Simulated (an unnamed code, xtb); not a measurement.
**C2HBeF: 3 structures ranked**

3 gas-phase structures of C2HBeF, found in a search over its isomers (lower ones may exist). Each was relaxed with GFN2-xTB:

A. `C#[C][Be][F]`, a singlet
B. `[BeH][C]#CF`, a singlet
C. `F[C]1=[CH][Be]1`, a singlet

Task: Estimate their order in r2SCAN-D4/def2-SVP energy at these geometries, lowest first.

Result: Calculated order at r2SCAN-D4/def2-SVP: A (0.0), B (317.5), C (390.3) kJ/mol.

Energies above the lowest of each column, in kJ/mol; the last columns are at PBE0-D3(BJ)/def2-SVP geometries:

```csv
structure,GFN2-xTB,HF/STO-3G,r2SCAN-D4/def2-SVP,PBE0-D3(BJ)/def2-SVP,CCSD(T)/def2-TZVPP
A,0.0,0.0,0.0,0.0,0.0
B,149.2,244.6,317.5,308.6,336.5
C,331.9,363.7,390.3,377.9,424.1
```

Every level run on A puts it lowest or level with the lowest.

Programs: unnamed code, xtb 6.7.1.

Wall times with 5 atoms in the input: unnamed code (15 runs), 0.1 to 28 s each. They ran on one thread of Arm Neoverse V1. Each time covers all that its run computed. The hosts were shared, so the times are rough. The unnamed code was a development build.
